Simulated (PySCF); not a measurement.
Computed data sheet: Zr(C5H4NH2)Cl3 (`N[c-]12->[Zr+]345([Cl])([Cl])([Cl])<-[cH]([cH]->3[cH]->41)[cH]->52`)

Compound: Zr(C5H4NH2)Cl3, C5H6Cl3NZr (singlet state).
Cartesian coordinates in Å at the PBE0-D3(BJ)/def2-SVP level; atoms count from 1:
```
atom  x, y, z in Å
Zr1    0.5760    0.0024   -1.3520
C2    -0.8946   -0.0107    0.6969
N3    -2.2595   -0.0238    0.5632
C4    -0.0408   -1.1478    0.7491
C5     1.2993   -0.6934    0.8942
C6     1.2856    0.7152    0.8928
C7    -0.0634    1.1428    0.7481
H8    -2.6836    0.8182    0.1937
H9    -2.6673   -0.8728    0.1913
H10   -0.3670   -2.1854    0.7068
H11    2.1829   -1.3269    0.9608
H12    2.1565    1.3664    0.9570
H13   -0.4092    2.1740    0.7034
Cl14   2.8097    0.0016   -2.1097
Cl15  -0.4775    1.8656   -2.3648
Cl16  -0.4815   -1.8592   -2.3645
```

**PBE0-D3(BJ)/def2-SVP geometry optimisation, gas phase, def2 core potentials past Kr (PySCF)**

* Point group: Cs
* Rotational constants A, B, C: 0.782, 0.623, 0.590 GHz

**B3LYP/def2-SVPD ground state, ΔSCF and vertical TDDFT (core frozen in the response) (PySCF)**

* Dipole moment: 4.40 D
* HOMO energy: -6.70 eV
* LUMO energy: -2.20 eV
* HOMO–LUMO gap: 4.50 eV
* Lowest singlet excitation: 3.55 eV (350 nm, f = 0.003)
* Strongest line among the 10 lowest singlet transitions: S3 at 3.96 eV (313 nm, f = 0.049)
* Lowest triplet excitation (Tamm–Dancoff): 3.25 eV
* Static isotropic polarisability: 144.2 au
* Vertical ionisation energy: 8.49 eV
* Vertical electron affinity: 0.56 eV

**KT2/pcSseg-1 (def2-TZVP on Zr) ground state and GIAO shieldings (PySCF)**

- 13C chemical shifts (computed TMS as zero) by class: 134.8 (C2), 106.9 (C5/C6), 95.6 (C4/C7) ppm
- 1H chemical shifts (computed TMS as zero) by class: 5.97 (H11/H12), 5.68 (H10/H13), 3.46 (H8/H9) ppm

Monoisotopic mass from the formula: 274.8613 u.

With B = h/(8π²I), that is 505.379 GHz u Å² over I, the principal moments of inertia are 646.7, 810.7 and 856.1 u Å² (most abundant isotopes); the inertial defect Ic − Ia − Ib is -601.3 u Å² (zero for a rigid planar frame, negative otherwise). The largest Löwdin shares of the LUMO are 0.55 on Zr1 and 0.12 on Cl14. The rotational constants make it an asymmetric top with κ = (2B − A − C)/(A − C) = -0.7, nearer the prolate limit (−1). No computed singlet falls in the visible range (750 to 380 nm, 1.65 to 3.26 eV); S1 lies 0.29 eV above its blue end. The polarisability is 21.36 Å³ as a volume (1 au = 0.148185 Å³). The principal polarisabilities are 136.4, 138.8 and 157.2 au; their mean is the isotropic value. S1 lies 0.95 eV below the HOMO–LUMO gap; its leading configuration is HOMO→LUMO, weight 0.98.

Atoms past krypton carry effective core potentials; spin–orbit coupling is left out. Atoms bound to Zr lack the heavy atom's spin–orbit term in their shielding, so their NMR values are less reliable.

For the TDDFT job (B3LYP/def2-SVPD), on one thread of an Arm Neoverse V1, shared host with 32 logical CPUs at a one-minute load of 23, this took 7.7 min of wall time (with the writing of density and orbital grids) and 1.6 GiB of memory at its peak.
